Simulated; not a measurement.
Species: Rf. Configuration: [Rn] 5f13.5 6d2.5 7s2 (fractional occupations, a model configuration).

All-electron calculation, scalar-relativistic Kohn-Sham, PBE, spin-polarised, spherical densities, finite nucleus; open shells are filled with parallel spins first (spin-orbit coupling, left out, can overturn this in heavy ions); Fermi nuclear charge, rms radius 5.95 fm (estimated from 0.836 A^(1/3) + 0.57 fm). Program: a radial shooting solver on a logarithmic mesh with Libxc functionals.

Energy parts (hartree):
| part | energy |
|---|---|
| total | -38460.6179 |
| kinetic | 48102.4597 |
| electron-nucleus | -99992.3443 |
| Hartree | 14021.6868 |
| exchange-correlation | -592.4202 |

Orbitals (lengths in bohr, moments of r in powers of bohr):
| orbital | occ. | eigenvalue (hartree) | <r^2> |
|---|---|---|---|
| 1s up | 1 | -5793.464 | 0.0001812 |
| 1s down | 1 | -5793.464 | 0.0001812 |
| 2s up | 1 | -1138.574 | 0.002660 |
| 2s down | 1 | -1138.572 | 0.002660 |
| 2p up | 3 | -897.2376 | 0.002577 |
| 2p down | 3 | -897.2364 | 0.002577 |
| 3s up | 1 | -298.4564 | 0.01713 |
| 3s down | 1 | -298.4529 | 0.01713 |
| 3p up | 3 | -233.2346 | 0.01949 |
| 3p down | 3 | -233.2308 | 0.01949 |
| 3d up | 5 | -187.1518 | 0.01645 |
| 3d down | 5 | -187.1483 | 0.01645 |
| 4s up | 1 | -81.41563 | 0.07716 |
| 4s down | 1 | -81.41264 | 0.07716 |
| 4p up | 3 | -60.22895 | 0.09384 |
| 4p down | 3 | -60.22644 | 0.09384 |
| 4d up | 5 | -42.66327 | 0.1012 |
| 4d down | 5 | -42.66034 | 0.1012 |
| 4f up | 7 | -25.36790 | 0.09404 |
| 4f down | 7 | -25.36389 | 0.09403 |
| 5s up | 1 | -19.36335 | 0.3084 |
| 5s down | 1 | -19.35188 | 0.3083 |
| 5p up | 3 | -12.48352 | 0.4033 |
| 5p down | 3 | -12.47026 | 0.4032 |
| 5d up | 5 | -6.34182 | 0.5358 |
| 5d down | 5 | -6.32748 | 0.5355 |
| 5f up | 7 | -0.73902 | 1.045 |
| 5f down | 6.5 | -0.71906 | 1.032 |
| 6s up | 1 | -2.91377 | 1.445 |
| 6s down | 1 | -2.88951 | 1.437 |
| 6p up | 3 | -1.29140 | 2.371 |
| 6p down | 3 | -1.25387 | 2.345 |
| 6d up | 2.5 | -0.11195 | 8.486 |
| 6d down | 0 | -0.06527 | 9.844 |
| 7s up | 1 | -0.23771 | 11.49 |
| 7s down | 1 | -0.19435 | 12.39 |

The highest occupied level is 6d up at -3.046 eV. Summed over all electrons, <r^2> = 87.93 bohr^2, which gives a Langevin (diamagnetic) susceptibility term of -69.6 x 10^-6 cm^3/mol. The electron density at the nucleus is 1.951e+07 e/bohr^3 (large components only). The spin density at the nucleus is -3.31 e/bohr^3 (1s 0.06, 2s -2.53, 3s -3.54, 4s 5.05, 5s -11.07, 6s -35.81, 7s 44.54).

Time and hardware: the run behind this took 0.49 s (wall time) on one thread (processor not recorded).
